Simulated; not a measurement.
`BOC#N` + `CCN[SiH3]` → `BN([SiH3])CC` + `N#CO`  (ligand exchange at a B–O bond)

Computed with an electronic-structure code on PBE0-D4/def2-TZVP structures; ΔE is electronic, products minus reactants. CBS: MP2 limit from def2 TZ/QZ plus the TZ coupled-cluster correction, frozen cores. This one scheme is used for every species. DFT in def2-TZVPP. B3LYP here is the variant with VWN-RPA as its local correlation; programs differ in this. HSE06 is defined as in plane-wave codes. Each species was taken in one conformer, which may not be the lowest.

`BOC#N`:

```xyz
6

B     0.930    0.167   -0.318
O     0.065   -0.525    0.508
C    -1.207   -0.317    0.512
N    -2.349   -0.175    0.559
H     0.490    0.989   -1.057
H     2.072   -0.139   -0.204
```

`CCN[SiH3]`:

Z-matrix (Å, degrees):
```
C
C 1 1.516
H 1 1.092 2 110.6
H 1 1.093 2 111.0 3 120.8
H 1 1.094 2 110.8 3 -119.6
N 2 1.449 1 111.9 3 58.7
H 2 1.096 1 109.3 3 -60.7
H 2 1.100 1 109.4 3 -176.5
Si 6 1.715 2 123.6 1 -150.6
H 6 1.009 2 113.3 1 55.1
H 9 1.488 6 108.6 2 54.2
H 9 1.496 6 115.4 2 -65.4
H 9 1.486 6 107.4 2 174.2
```

`BN([SiH3])CC`:

Cartesian coordinates in Å:
```
B -0.868 -0.956 -1.379
N -0.418 0.018 -0.487
Si -1.512 1.059 0.397
C 1.015 0.226 -0.257
C 1.540 -0.584 0.913
H -0.063 -1.610 -1.984
H -2.044 -1.122 -1.530
H -1.260 2.474 0.011
H -2.906 0.673 0.085
H -1.265 0.950 1.860
H 1.551 -0.045 -1.170
H 1.204 1.293 -0.087
H 2.605 -0.393 1.065
H 1.016 -0.333 1.838
H 1.405 -1.651 0.726
```

`N#CO`:

Cartesian coordinates in Å:
```
N 0.849 0.996 -0.948
C 0.164 0.389 -0.247
O -0.642 -0.232 0.546
H -0.371 -1.154 0.650
```

```json
{"level": "LDA (SPW92)", "ΔE (kJ/mol)": "-33.6", "difference from CCSD(T)/CBS": "-12.4"}
{"level": "PBE-D4", "ΔE (kJ/mol)": "-27.4", "difference from CCSD(T)/CBS": "-6.2"}
{"level": "BLYP-D4", "ΔE (kJ/mol)": "-21.3", "difference from CCSD(T)/CBS": "-0.1"}
{"level": "B97M-V", "ΔE (kJ/mol)": "-19.8", "difference from CCSD(T)/CBS": "1.4"}
{"level": "PBE0-D4", "ΔE (kJ/mol)": "-24.8", "difference from CCSD(T)/CBS": "-3.6"}
{"level": "B3LYP-D4", "ΔE (kJ/mol)": "-19.3", "difference from CCSD(T)/CBS": "1.9"}
{"level": "r2SCANh-D4", "ΔE (kJ/mol)": "-21.9", "difference from CCSD(T)/CBS": "-0.7"}
{"level": "r2SCAN0-D4", "ΔE (kJ/mol)": "-21.2", "difference from CCSD(T)/CBS": "0.0"}
{"level": "HSE06-D4", "ΔE (kJ/mol)": "-24.7", "difference from CCSD(T)/CBS": "-3.5"}
{"level": "BHLYP-D4", "ΔE (kJ/mol)": "-15.1", "difference from CCSD(T)/CBS": "6.1"}
{"level": "CAM-B3LYP-D4", "ΔE (kJ/mol)": "-17.0", "difference from CCSD(T)/CBS": "4.2"}
{"level": "ωB97X-V", "ΔE (kJ/mol)": "-19.0", "difference from CCSD(T)/CBS": "2.2"}
{"level": "ωB97M-V", "ΔE (kJ/mol)": "-22.2", "difference from CCSD(T)/CBS": "-1.0"}
{"level": "B2PLYP", "ΔE (kJ/mol)": "-15.4", "difference from CCSD(T)/CBS": "5.8"}
{"level": "PBE-QIDH", "ΔE (kJ/mol)": "-21.6", "difference from CCSD(T)/CBS": "-0.4"}
{"level": "PBE", "ΔE (kJ/mol)": "-22.3", "difference from CCSD(T)/CBS": "-1.1"}
{"level": "revPBE", "ΔE (kJ/mol)": "-17.1", "difference from CCSD(T)/CBS": "4.1"}
{"level": "r2SCAN", "ΔE (kJ/mol)": "-21.0", "difference from CCSD(T)/CBS": "0.2"}
{"level": "PBE0", "ΔE (kJ/mol)": "-20.3", "difference from CCSD(T)/CBS": "0.9"}
{"level": "B3LYP", "ΔE (kJ/mol)": "-11.2", "difference from CCSD(T)/CBS": "10.0"}
{"level": "r2SCAN0", "ΔE (kJ/mol)": "-19.6", "difference from CCSD(T)/CBS": "1.6"}
{"level": "HSE06", "ΔE (kJ/mol)": "-20.5", "difference from CCSD(T)/CBS": "0.7"}
{"level": "BHLYP", "ΔE (kJ/mol)": "-8.3", "difference from CCSD(T)/CBS": "12.9"}
{"level": "CAM-B3LYP", "ΔE (kJ/mol)": "-12.3", "difference from CCSD(T)/CBS": "8.9"}
{"level": "LC-ωPBE", "ΔE (kJ/mol)": "-18.1", "difference from CCSD(T)/CBS": "3.1"}
{"level": "RPA@PBE/def2-TZVPP", "ΔE (kJ/mol)": "-21.5", "difference from CCSD(T)/CBS": "-0.3"}
{"level": "HF/def2-SVP", "ΔE (kJ/mol)": "-0.5", "difference from CCSD(T)/CBS": "20.7"}
{"level": "MP2/def2-SVP", "ΔE (kJ/mol)": "-25.7", "difference from CCSD(T)/CBS": "-4.5"}
{"level": "CCSD/def2-SVP", "ΔE (kJ/mol)": "-21.5", "difference from CCSD(T)/CBS": "-0.3"}
{"level": "CCSD(T)/def2-SVP", "ΔE (kJ/mol)": "-24.8", "difference from CCSD(T)/CBS": "-3.6"}
{"level": "MP2/def2-TZVPP", "ΔE (kJ/mol)": "-24.2", "difference from CCSD(T)/CBS": "-3.0"}
{"level": "SCS-MP2/def2-TZVPP", "ΔE (kJ/mol)": "-18.7", "difference from CCSD(T)/CBS": "2.5"}
{"level": "CCSD/def2-TZVPP", "ΔE (kJ/mol)": "-18.8", "difference from CCSD(T)/CBS": "2.4"}
{"level": "CCSD(T)/def2-TZVPP", "ΔE (kJ/mol)": "-22.7", "difference from CCSD(T)/CBS": "-1.5"}
{"level": "HF/def2-QZVPP", "ΔE (kJ/mol)": "4.1", "difference from CCSD(T)/CBS": "25.3"}
{"level": "MP2/def2-QZVPP", "ΔE (kJ/mol)": "-23.0", "difference from CCSD(T)/CBS": "-1.8"}
{"level": "SCS-MP2/def2-QZVPP", "ΔE (kJ/mol)": "-17.6", "difference from CCSD(T)/CBS": "3.6"}
{"level": "HF/CBS(def2)", "ΔE (kJ/mol)": "4.2", "difference from CCSD(T)/CBS": "25.4"}
{"level": "MP2/CBS(def2)", "ΔE (kJ/mol)": "-22.7", "difference from CCSD(T)/CBS": "-1.5"}
{"level": "CCSD/CBS(def2)", "ΔE (kJ/mol)": "-17.3", "difference from CCSD(T)/CBS": "3.9"}
{"level": "CCSD(T)/CBS", "ΔE (kJ/mol)": "-21.2", "difference from CCSD(T)/CBS": "0"}
```

Largest T1 diagnostic among the species: 0.016.

Leaving LDA and LC-ωPBE aside and taking each functional with its dispersion term where it has one, the values, not all of them listed here, spread over 13.4 kJ/mol, from revPBE-D4 to BHLYP-D4. LDA lies −11.4 kJ/mol from PBE without D4. In def2-TZVPP, CCSD(T) changes the Hartree–Fock value by −25.8 kJ/mol (the triples alone add −3.9 kJ/mol) and MP2 changes it by −27.3 kJ/mol.

CCSD(T)/CBS has its own doubt, a few kJ/mol and more with outer-core shells, so smaller differences from it don't rank the levels.

Wall times of runs on species here (4 to 15 atoms): LC-wPBE/def2-TZVPP single point (3 runs), 1.2 to 9.6 s each on 2 to 4 threads; BHLYP-D4/def2-TZVPP single point (4 runs), 1.6 to 11 s each on 2 to 4 threads; r2SCAN0-D4/def2-TZVPP single point (4 runs), 2.4 to 11 s each on 2 to 4 threads; wB97X-V/def2-TZVPP single point (4 runs), 4.8 to 18 s each on 2 to 4 threads; CCSD(T)/def2-QZVPP single point, 18 s on one NVIDIA H100 GPU, with 2 threads; PBE0-D4/def2-TZVP vibrational analysis (4 runs), 22 s to 7.2 min each on 2 to 4 threads. They ran on various AMD EPYC and Arm Neoverse processors. The hosts and some GPUs were shared, and the program was a development build.
